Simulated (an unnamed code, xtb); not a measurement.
PBE against PBE0 for Cl2H2OSi2, multiplicity 1. Each level is taken at its own relaxed geometries (xtb for GFN2-xTB; the unnamed code for the rest; where no basis is named, def2-TZVP; DFT functionals carry a dispersion term only where D3 is named).

The structure compared is the lowest at PBE0 among those that both levels reach and that pass the checks made (modes over 15 cm⁻¹, clear bonding, no singlet with degenerate open orbitals and, where defined, T1 under 0.022 for singlets or 0.03 for open shells and <S²> within 0.1 of the pure value). Its geometry at PBE0:

```xyz
7

Si    -1.1117     0.0142     0.0460
O      0.0701    -0.6966    -0.9232
Si     1.0486    -0.1559     0.3383
Cl     2.3656     1.3115    -0.1719
Cl    -2.0055     1.6555    -0.7634
H     -2.1885    -0.9065     0.4658
H      1.8215    -1.2221     1.0084
```
Charge 0, spin multiplicity 1.

| quantity | GFN2-xTB | PBE | PBE0 | PBE − PBE0 |
|---|---|---|---|---|
| Cl[Si]1(Cl)O[SiH2]1 (Cs) above Cl[Si@@H]1O[Si@@H]1Cl (Cs) (kcal/mol) | 3.6 | 1.4 | 1.3 | +0.1 |
| O=[Si](Cl)[SiH2]Cl (Cs) above Cl[Si@@H]1O[Si@@H]1Cl (Cs) (kcal/mol) | - | 15.6 | 19.2 | -3.5 |
| mean Cl–Si bond (Å) | 1.993 | 2.054 | 2.037 | +0.017 |
| mean O–Si bond (Å) | 1.702 | 1.709 | 1.686 | +0.023 |
| mean Si–H bond (Å) | 1.447 | 1.489 | 1.478 | +0.011 |
| mean Si–Si bond (Å) | 2.238 | 2.205 | 2.187 | +0.019 |
| highest mode (cm⁻¹) | 2354 | 2184 | 2262 | -77 |
| harmonic zero-point energy (kcal/mol) | 14.87 | 15.56 | 16.27 | -0.71 |

A dash: that level gave no like point that passes the checks.

Energy differences are electronic, without zero-point terms. The ab initio and DFT runs are restricted. Only some starts were tried; other isomers or loose complexes may lie lower. Modes are matched by rank, not by symmetry. 

PBE0 is itself an approximate functional, so these are differences between two approximations. Differences are taken before rounding.
Bonds are judged by distance (1.2 times the sum of covalent radii, 1.32 for bridging hydrogen, 1.5 where pieces are held stiffly; atoms across a flat four-ring of two O, N, S or halogen bridges, and doubly bridged s-block atoms, are not joined).
